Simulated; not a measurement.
Values are calculated unless marked as measured or tabulated.
Neutral curium inside a hard spherical wall (all orbitals vanish at R), configuration held at [Rn] 5f7 6d1 7s2 and not refilled when levels cross. Level of theory: scalar-relativistic Kohn-Sham, LDA (Slater exchange, Perdew-Wang correlation), spin-unpolarised, spherical densities, finite nucleus; Fermi nuclear charge, rms radius 5.8153 fm (a radial shooting solver on a logarithmic mesh with Libxc functionals). Eigenvalues in eV, with the zero of energy where the potential of the charges vanishes at infinity; a dash marks a level that is unbound or too diffuse for the functional's potential to be trusted. A positive occupied level is held by the wall or, in an anion where self-interaction has pushed it up, behind a barrier. The pressure on the wall is -dE/dV.

\begin{tabular}{lrrrrrrrrr}
R (bohr) & E (hartree) & kinetic (hartree) & e(6p) & e(5f) & e(7s) & e(6d) & e(7p, empty) & e(7d, empty) & pressure (GPa) \\ \hline
free & -31184.0698 & 37301.846 & -26.123 & -6.946 & -4.694 & -2.186 & -1.186 & - & 0 \\
20 & -31184.0698 & 37301.846 & -26.123 & -6.946 & -4.694 & -2.186 & -1.185 & 0.732 & < 0.0001 \\
15 & -31184.0698 & 37301.846 & -26.120 & -6.944 & -4.692 & -2.184 & -1.172 & 1.212 & 0.000127 \\
10 & -31184.0680 & 37301.863 & -25.992 & -6.815 & -4.595 & -2.069 & -0.857 & 3.143 & 0.0422 \\
8 & -31184.0562 & 37301.950 & -25.544 & -6.359 & -4.204 & -1.652 & 0.024 & 5.908 & 0.501 \\
7 & -31184.0324 & 37302.096 & -24.967 & -5.769 & -3.616 & -1.088 & 1.183 & 8.764 & 1.81 \\
6 & -31183.9659 & 37302.443 & -23.910 & -4.669 & -2.296 & 0.035 & 3.595 & 13.852 & 6.99 \\
5 & -31183.7682 & 37303.351 & -21.976 & -2.582 & 0.886 & 2.371 & 9.018 & 23.686 & 31.3 \\
3.5 & -31182.0982 & 37310.587 & -13.632 & 6.848 & 20.676 & 14.234 & 38.550 & 67.056 & 550 \\
3 & -31179.7659 & 37320.288 & -5.375 & 15.707 & 42.774 & 26.322 & 68.065 & 105.42 & 1870 \\
1.5 & -31077.8150 & 37665.068 & 227.35 & 169.96 & 570.45 & 325.15 & 670.77 & 775.34 & 314000 \\
\end{tabular}

Time and hardware: 11 timed runs behind this took 0.18 to 0.22 s of wall time each (median 0.2 s), on one thread (processor not recorded).
